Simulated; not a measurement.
Species: the francium ion Fr3+. Configuration: [Xe] 4f14 5d10 6s1 6p4 6d1 (not the ground configuration).

Method: Dirac Kohn-Sham, PBE, spin-unpolarised, spherical densities, point nucleus; open shells fill j = l - 1/2 first; computed with a radial shooting solver on a logarithmic mesh with Libxc functionals.

Energy parts (hartree):
| part | energy |
|---|---|
| total | -24325.4373 |
| kinetic | 29026.9502 |
| electron-nucleus | -62042.6053 |
| Hartree | 9122.1431 |
| exchange-correlation | -431.9253 |

Orbitals (lengths in bohr, moments of r in powers of bohr; r(90%) holds 90 % of the orbital's charge):
| orbital | occ. | eigenvalue (hartree) | <1/r> | r(90%) |
|---|---|---|---|---|
| 1s1/2 | 2 | -3720.651 | 111.6 | 0.0272 |
| 2s1/2 | 2 | -680.8966 | 27.89 | 0.0968 |
| 2p1/2 | 2 | -655.2352 | 27.80 | 0.0843 |
| 2p3/2 | 4 | -548.2845 | 21.36 | 0.0970 |
| 3s1/2 | 2 | -168.8072 | 10.19 | 0.236 |
| 3p1/2 | 2 | -157.2014 | 10.09 | 0.227 |
| 3p3/2 | 4 | -132.9319 | 8.398 | 0.251 |
| 3d3/2 | 4 | -114.2456 | 8.300 | 0.226 |
| 3d5/2 | 6 | -109.1910 | 7.941 | 0.233 |
| 4s1/2 | 2 | -41.72533 | 4.350 | 0.501 |
| 4p1/2 | 2 | -36.59666 | 4.237 | 0.507 |
| 4p3/2 | 4 | -30.45676 | 3.654 | 0.557 |
| 4d3/2 | 4 | -22.20044 | 3.467 | 0.572 |
| 4d5/2 | 6 | -21.05858 | 3.341 | 0.587 |
| 4f5/2 | 6 | -10.26660 | 3.044 | 0.618 |
| 4f7/2 | 8 | -9.98652 | 2.996 | 0.626 |
| 5s1/2 | 2 | -9.28312 | 1.876 | 1.06 |
| 5p1/2 | 2 | -7.40155 | 1.760 | 1.13 |
| 5p3/2 | 4 | -6.08354 | 1.548 | 1.24 |
| 5d3/2 | 4 | -3.36776 | 1.309 | 1.48 |
| 5d5/2 | 6 | -3.18272 | 1.263 | 1.53 |
| 6s1/2 | 1 | -2.09606 | 0.7764 | 2.40 |
| 6p1/2 | 2 | -1.58502 | 0.6845 | 2.72 |
| 6p3/2 | 2 | -1.37310 | 0.6092 | 3.00 |
| 6d3/2 | 1 | -0.76956 | 0.4461 | 4.12 |
| 6d5/2 | 0 | -0.74828 | 0.4343 | 4.22 |
| 7s1/2 | 0 | -0.73605 | 0.3545 | 5.08 |
| 5f5/2 | 0 | -0.69236 | 0.6660 | 3.20 |
| 5f7/2 | 0 | -0.68062 | 0.6519 | 3.26 |
| 7p1/2 | 0 | -0.59162 | 0.3104 | 5.80 |
| 7p3/2 | 0 | -0.54202 | 0.2864 | 6.24 |

The highest occupied level is 6d3/2 at -20.941 eV. The density falls to 0.001 e/bohr^3 at r = 4.08 bohr. Summed over all electrons, <r^2> = 54.40 bohr^2, which gives a Langevin (diamagnetic) susceptibility term of -43.1 x 10^-6 cm^3/mol.

Cost: the calculation behind this took 0.31 s of wall time on one thread (processor not recorded).
